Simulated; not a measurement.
Reaction (cleavage of the Sn–Si bond): `N[SiH]([SiH3])[SnH3]` + `OC(F)(F)F` → `FC(F)(F)[O][SnH3]` + `N[SiH2][SiH3]`

Calculated with an electronic-structure code (gas phase, PBE0-D4/def2-TZVP geometries, no zero-point term in ΔE). CBS: MP2 limit from def2 TZ/QZ plus the TZ coupled-cluster correction, frozen cores. This one scheme is used for every species. def2 core potentials past Kr. For Sn outer-core shells are correlated without core-valence functions, which leaves a few kJ/mol of doubt a bond. One conformer a species, not always the lowest.

```tsv
species	CCSD(T)/CBS(def2) energy (Eh)
`N[SiH]([SiH3])[SnH3]`	-852.30422
`OC(F)(F)F`	-413.21409
`FC(F)(F)[O][SnH3]`	-628.44046
`N[SiH2][SiH3]`	-637.08297
```

**Question.** Work out ΔE.

**Answer.** ΔE = (-628.44046) + (-637.08297) − (-852.30422) − (-413.21409) = -0.00512 Eh = -3.2 kcal/mol.

Largest T1 diagnostic among the species: 0.013.

From r2SCAN to r2SCAN0 (25 % exact exchange), in def2-TZVPP and without D4, ΔE moves by +0.9 kcal/mol. At CCSD(T), def2-SVP lies −1.1 kcal/mol from the extrapolated value and def2-TZVPP −0.0 kcal/mol. In def2-TZVPP, CCSD(T) changes the Hartree–Fock value by +4.6 kcal/mol (the triples alone add +0.4 kcal/mol) and MP2 changes it by +4.9 kcal/mol.

Wall times of runs on species here (6 to 13 atoms): PBE0-D4/def2-TZVPP single point (4 runs), 1.6 to 7.5 s each; PBE0-D4/def2-TZVP vibrational analysis (3 runs), 60 s to 2.8 min each. They ran on 2 to 4 threads of Arm Neoverse V1 or Intel Xeon 6975P-C (where recorded). Some hosts were shared with other jobs. The program was a development build.
